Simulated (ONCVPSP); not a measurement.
## Pseudopotential generation for Ag: ONCV, PBE, scalar-relativistic.

The input file (ONCVPSP 4.0.1):

```
# ATOM AND REFERENCE CONFIGURATION
# atsym  z   nc   nv     iexc    psfile
  Ag 47.00    6    4        4      upf
#
#   n    l    f
    1    0    2.00
    2    0    2.00
    2    1    6.00
    3    0    2.00
    3    1    6.00
    3    2   10.00
    4    0    2.00
    4    1    6.00
    4    2   10.00
    5    0    1.00
#
# PSEUDOPOTENTIAL AND OPTIMIZATION
# lmax
    2
#
#   l,   rc,      ep,       ncon, nbas, qcut
    0    1.20    0.00    4    9   12.50
    1    1.10    0.00    3    8    7.00
    2    1.75    0.00    4    9    8.10
#
# LOCAL POTENTIAL
# lloc, lpopt,  rc(5),   dvloc0
    4    5    0.70    6.00
#
# VANDERBILT-KLEINMAN-BYLANDER PROJECTORs
# l, nproj, debl
    0    2    1.00
    1    2    0.40
    2    2    1.80
#
# MODEL CORE CHARGE
# icmod, fcfact, rcfact
    3    1.75    1.05
#
# LOG DERIVATIVE ANALYSIS
# epsh1, epsh2, depsh
   -5.00    5.00    0.04
#
# OUTPUT GRID
# rlmax, drl
    6.00    0.01
#
# TEST CONFIGURATIONS
# ncnf
    4
# nvcnf
#   n    l    f
    4
    4    0    2.00
    4    1    6.00
    4    2   10.00
    5    0    0.00
#
    4
    4    0    2.00
    4    1    6.00
    4    2    9.00
    5    0    0.00
#
    4
    4    0    2.00
    4    1    6.00
    4    2    8.00
    5    0    0.00
#
    4
    4    0    1.00
    4    1    6.00
    4    2   10.00
    5    0    1.00
#
```

Command:

```bash
oncvpsp.x < Ag.dat > Ag.out
```

Resulting log (shortened: citation, most of the input echo, consistency checks and plot data are left out):

```
ONCVPSP  (Optimized Norm-Conservinng Vanderbilt PSeudopotential)
scalar-relativistic version 4.0.1

#   n    l    f        energy (Ha)
    1    0    2.00    -9.3087679E+02
    2    0    2.00    -1.3705765E+02
    2    1    6.00    -1.2293436E+02
    3    0    2.00    -2.5126150E+01
    3    1    6.00    -2.0487494E+01
    3    2   10.00    -1.3173800E+01
    4    0    2.00    -3.4930888E+00
    4    1    6.00    -2.1523078E+00
    4    2   10.00    -2.7354493E-01
    5    0    1.00    -1.6188004E-01

Reference configufation results
  iterations    31
  all-electron total energy (Ha)   -5.31603482D+03

Begin loop to  construct optimized pseudo wave functions
and semi-local pseudopoentials for all angular momenta

Calculating optimized projector #   1

 for l=   0

    Fraction of norm inside rc  0.833235
    Optimizing pswf for qcut=  12.51 a_B^-1,  ecut=  78.24 Ha
    Residual kinetic energy error=  1.71D-08 Ha
 ERROR pspot:  first pseudo wave function has node,          program will stop
 ERROR pspot: try changing psp parameters for this l
```

The run stopped because the optimised pseudo-wave of the first projector has a node, so the radial equation cannot be inverted for a potential.

The run took about 0.21 s on one core of a shared server CPU.
